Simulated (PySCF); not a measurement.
## BAt: one state, many levels of theory

State: ¹Σ⁺ (singlet), closed shell. Set-up: basis B def2-SVPD, At def2-SVPD with ECP60; scalar-relativistic core potentials; PySCF 2.14. De refers to B + At in their high-spin ground configurations, without counterpoise correction. A positive dipole means B(−)At(+).

```tsv
Level	Re (Å)	ωe (cm⁻¹)	De (eV)	μ (D)
RHF	2.255	529	1.85	1.04
RHF-MP2	2.229	544	3.18	n/a
RHF-SCS-MP2	2.239	534	3.02	n/a
RHF-CCSD	2.249	529	2.96	n/a
RHF-CCSD(T)	2.250	527	3.14	n/a
PBE	2.252	528	3.72	1.60
BP86	2.260	520	3.65	1.48
r²SCAN	2.247	534	3.45	1.57
TPSSh	2.247	530	3.36	1.54
B3LYP	2.252	525	3.28	1.43
PBE0	2.234	544	3.43	1.53
LC-ωPBE	2.201	571	3.00	1.70
```

(1) Which functional lies closest to RHF-CCSD(T) in De, which farthest, and by how much do they differ from it?

(2) What does a quarter of exact exchange do here, going from PBE to PBE0?

(3) What does the step from GGA to meta-GGA do here, going from PBE to r²SCAN?

Correlated steps freeze 5 core orbitals. Correlated levels converge slowly with the basis: in double zeta they bind strong bonds too weakly, by up to about 1 eV, and carry superposition errors of some tenths. These are scalar-relativistic numbers at best; spin–orbit coupling would shift them, the dissociation energy most. Where the molecule has an RHF reference, its open-shell atoms are computed with UHF. The CCSD T1 diagnostic is raised, a sign that a single reference may not be enough here.

The whole job (state search and all levels along the bond) took about 1.9 min on 1 thread of Arm Neoverse V1 (shared host), peak memory 0.69 GiB.

Answers

(1) Closest is B3LYP (+0.2 pm in Re, -0.4 % in ωe, +0.14 eV in De against RHF-CCSD(T) in the same basis), farthest PBE (+0.2 pm in Re, +0.2 % in ωe, +0.58 eV in De). CCSD(T) converges more slowly with the basis than the functionals do and binds too weakly in this one, so the order can change at the basis-set limit.

(2) PBE0 less PBE: -1.8 pm in Re, +3.0 % in ωe, -0.29 eV in De. Exact exchange removes part of the self-interaction that spreads semilocal densities, and in most molecules shortens and stiffens the bond and lowers De.

(3) r²SCAN less PBE: -0.5 pm in Re, +1.1 % in ωe, -0.27 eV in De.
